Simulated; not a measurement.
`BOC(=C)[SiH3]` → `CC1B[SiH2]O1`  (isomerisation)

Calculated with an electronic-structure code (gas phase, PBE0-D4/def2-TZVP geometries, no zero-point term in ΔE). CBS: MP2 limit from def2 TZ/QZ plus the TZ coupled-cluster correction, frozen cores. Functionals use def2-TZVPP. B3LYP here is the variant with VWN-RPA as its local correlation; programs differ in this. Each species was taken in one conformer, which may not be the lowest.

```csv
level,ΔE (kJ/mol),difference from CCSD(T)/CBS
PBE0-D4,40.7,-11.3
B3LYP-D4,66.2,14.2
ωB97M-V,52.1,0.1
B2PLYP,61.3,9.3
r2SCAN,49.0,-3.0
B3LYP,65.7,13.7
HF/def2-TZVPP,66.0,14.0
MP2/def2-TZVPP,51.1,-0.9
SCS-MP2/def2-TZVPP,56.1,4.1
CCSD/def2-TZVPP,52.8,0.8
CCSD(T)/def2-TZVPP,55.8,3.8
HF/def2-QZVPP,66.2,14.2
MP2/def2-QZVPP,49.0,-3.0
SCS-MP2/def2-QZVPP,54.0,2.0
HF/CBS(def2),66.2,14.2
CCSD/CBS(def2),49.0,-3.0
CCSD(T)/CBS,52.0,0
```

Largest T1 diagnostic among the species: 0.014.

In def2-TZVPP, CCSD(T) changes the Hartree–Fock value by −10.2 kJ/mol (the triples alone add +3.0 kJ/mol) and MP2 changes it by −14.9 kJ/mol. From PBE to PBE0 (25 % exact exchange), in def2-TZVPP and without D4, ΔE moves by −8.5 kJ/mol.

CCSD(T)/CBS has its own doubt, a few kJ/mol and more with outer-core shells, so smaller differences from it don't rank the levels.

Wall times of runs on species here (12 atoms): PBE0-D4/def2-TZVPP single point (2 runs), 2.8 to 3.7 s each; B97M-V/def2-TZVPP single point, 8 s; PBE0-D4/def2-TZVP relaxation (2 runs), 23 to 29 s each; PBE0-D4/def2-TZVP vibrational analysis, 3.8 min. They ran on 4 threads of AMD EPYC 7B13 (where recorded). Some hosts were shared, and the program was a development build.
